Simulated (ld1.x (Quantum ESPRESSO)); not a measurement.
# What the settings do to the TM potential of Fr (Z = 87)

Base potential:

```json
{"Element": "francium", "Generator": "ld1.x (Quantum ESPRESSO) 7.5", "Type": "norm-conserving Troullier–Martins (Kleinman–Bylander form)", "Functional": "PBE", "Relativity": "scalar-relativistic", "Frozen core": "[Xe] 4f14 5d10", "Valence charge": "9", "Reference configuration": "6s2 6p6 7s1 7p0", "Partial waves": "6s (bound): rc 3.00 bohr; 6p (bound): rc 2.80 bohr; 6d channel at -0.05 Ry: rc 2.75 bohr", "Local potential": "the d channel", "Core correction": "none"}
```

Occupied shells without a wave of their own: 7s. They enter only through the test configuration that unscreens the potential.

All-electron outer shells of the reference configuration (PBE, scalar-relativistic, ld1.x):

```tsv
shell	level (eV)	outermost node (bohr)	outermost maximum (bohr)
5d	-57.62	0.47	0.90
6s	-28.45	0.88	1.58
6p	-12.21	1.01	1.93
7s	-2.17	2.12	4.58
7p	-0.61	2.81	7.00
```

Cutoffs, loose and tight: the cutoffs (Ry, on a coarse ladder) from which the occupation-weighted sum of valence levels, in a spherical-Bessel basis at the reference potential, stays within 10 and 1 mRy of its value at 400 Ry. They do not see the model core or the augmentation charge, which bear on the density cutoff. Test errors are all-electron minus pseudo excitation energies from the reference, over the configurations 6s2 6p6 7s0 7p0; 6s2 6p6 7s0.5 7p0; 6s2 6p6 7s0 7p1; 6s1 6p6 7s1 7p0; 6s2 6p5 7s1 7p0. A dash means not determined; rows that change the core or the reference have their own tests. The largest error is taken over the tests solved by every variant that gives reliable tests at all: 6s1 6p6 7s1 7p0; 6s2 6p5 7s1 7p0; 6s2 6p6 7s0 7p0; 6s2 6p6 7s0.5 7p0.

```tsv
change	outcome	cutoff, loose	cutoff, tight	bound ghosts	largest test error (meV)
base	generated, misses its reference levels by 0.30 eV	15 Ry	25 Ry	none	-488
wave 6p (bound): rc 2.80 bohr becomes 6p (bound): rc 1.76 bohr	generated, misses its reference levels by 0.30 eV	40 Ry	80 Ry	none	-489
wave 6p (bound): rc 2.80 bohr becomes 6p (bound): rc 2.06 bohr	generated, misses its reference levels by 0.30 eV	25 Ry	40 Ry	none	-488
wave 6p (bound): rc 2.80 bohr becomes 6p (bound): rc 2.40 bohr	generated, misses its reference levels by 0.30 eV	18 Ry	35 Ry	none	-488
wave 6p (bound): rc 2.80 bohr becomes 6p (bound): rc 2.68 bohr	generated, misses its reference levels by 0.30 eV	15 Ry	30 Ry	none	-488
wave 6p (bound): rc 2.80 bohr becomes 6p (bound): rc 3.20 bohr	generated, misses its reference levels by 0.30 eV	10 Ry	18 Ry	none	-488
wave 6p (bound): rc 2.80 bohr becomes 6p (bound): rc 3.46 bohr	generated, misses its reference levels by 0.30 eV	10 Ry	18 Ry	none	-488
wave 6p (bound): rc 2.80 bohr becomes 6p (bound): rc 3.74 bohr	generated, misses its reference levels by 0.30 eV	10 Ry	18 Ry	none	-487
wave 6p (bound): rc 2.80 bohr becomes 6p (bound): rc 3.88 bohr	generated, misses its reference levels by 0.30 eV	10 Ry	18 Ry	none	-487
wave 6p (bound): rc 2.80 bohr becomes 6p (bound): rc 4.18 bohr	generated, misses its reference levels by 0.30 eV	10 Ry	18 Ry	none	-487
```

**Question.** What comes out with this change to the base: wave 6p (bound): rc 2.80 bohr becomes 6p (bound): rc 2.94 bohr?

**Answer.** outcome: generated, misses its reference levels by 0.30 eV; cutoff, loose: 12 Ry; cutoff, tight: 21 Ry; bound ghosts: none; largest test error (meV): -488.

Reading the sweep of the p radius (base included, trends over the rows without a ghost): The loose cutoff falls from 40 Ry at 1.76 to 10 Ry at 4.18 bohr. A larger radius leaves more room for a smooth pseudo-wave, so fewer plane waves are needed; a smaller one forces it to follow the all-electron wave where it bends sharply. The median size of the test errors (rows with all tests solved) stays near 192.7 meV.

Cost: 11 timed runs behind this took 4.6 to 5.7 s of wall time each (median 5.2 s), on one thread (processor not recorded).
